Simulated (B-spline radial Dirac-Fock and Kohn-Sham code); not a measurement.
The M5-N67N67 Auger spectrum of Am⁴⁺

System: americium as Am⁴⁺ in the configuration [Rn] 5f5.

Model: multi-electron Dirac-Fock with separately optimised hole states, Breit and Lamb-shift corrections added in first order. Program: a radial finite-basis atomic code. The two-hole levels come from diagonalising the Coulomb interaction among the jj configurations; intensities are independent-particle Coulomb rates. Kinetic energies are from the vacuum level. Correlation energy is missing from these numbers. Open outer shells are spectators and are not coupled to the holes.

```tsv
kinetic energy (eV)	J	leading jj holes (weight)	leading LS term (weight)	intensity (%)
2858.7	0	N6N6 (0.94)	¹S0 (0.68)	0.2
2871.5	2	N6N6 (0.94)	¹D2 (0.47)	1.0
2876.8	4	N6N6 (0.99)	³H4 (0.67)	0.7
2880.0	1	N6N7 (1.00)	³P1 (1.00)	0.3
2881.7	6	N6N7 (0.97)	¹I6 (0.95)	42.9
2883.5	2	N6N7 (0.90)	³P2 (0.57)	1.4
2887.2	0	N7N7 (0.94)	³P0 (0.68)	0.5
2888.6	3	N6N7 (1.00)	³F3 (1.00)	2.7
2889.1	4	N6N7 (0.99)	³F4 (0.36)	6.6
2891.0	5	N6N7 (1.00)	³H5 (1.00)	9.2
2896.3	2	N7N7 (0.96)	¹D2 (0.52)	3.6
2901.9	4	N7N7 (1.00)	³F4 (0.60)	9.2
2903.4	6	N7N7 (0.97)	³H6 (0.95)	21.6
```

The strongest line, by its leading LS label ¹I6, lies at 2881.7 eV. The mean weight of the leading component is 0.97 in jj and 0.73 in LS coupling, so jj labels describe these levels better.

Values without a named source are computed, but for edge energies of neutral atoms, which are taken from tables.
